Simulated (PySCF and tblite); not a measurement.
The numbers below are computed, except where a source is named.
C₃H₄BrF, numbered as in [F:1][CH2:2]/[CH:3]=[CH:4]\[Br:5].

The ensemble was built from 60 distance-geometry starts (ETKDG, MMFF94s, GFN2-xTB) and rests on PBE0-D3(BJ)/def2-SVP geometries. Weights use PBE0-D3(BJ)/pcSseg-1 energies plus GFN2-xTB zero-point and thermal terms (modes under about 50 cm⁻¹ blended into free rotors). Symmetry numbers and mirror images are counted. Conformers within 4 kcal/mol (GFN2-xTB free energy) were kept, 2 at most. Codes: tblite and PySCF.

Rotational constants are equilibrium values for the commonest isotopes; dipoles come from the energy level named.

Torsions listed: F1–C2–C3–C4.

```csv
conformer,shape,symmetry
1,-179°,Cs
2,1°,Cs
```

(1) Give the rotational constants and dipole components, as needed to look for these species in a jet-cooled rotational spectrum.

Results:

(1) 
| conformer | A (MHz) | B (MHz) | C (MHz) | abs μa (D) | abs μb (D) | abs μc (D) | κ | Ic−Ia−Ib (u Å²) |
| --- | --- | --- | --- | --- | --- | --- | --- | --- |
| 1 | 11163 | 1214 | 1103 | 0.66 | 0.71 | 0.02 | -0.98 | -3.2 |
| 2 | 6628 | 1858 | 1464 | 1.95 | 2.21 | 0.02 | -0.85 | -3.2 |

Run time: the run behind this (9 atoms in its input) took 21 s of wall time on one thread of Arm Neoverse V1. The host was shared with other jobs.
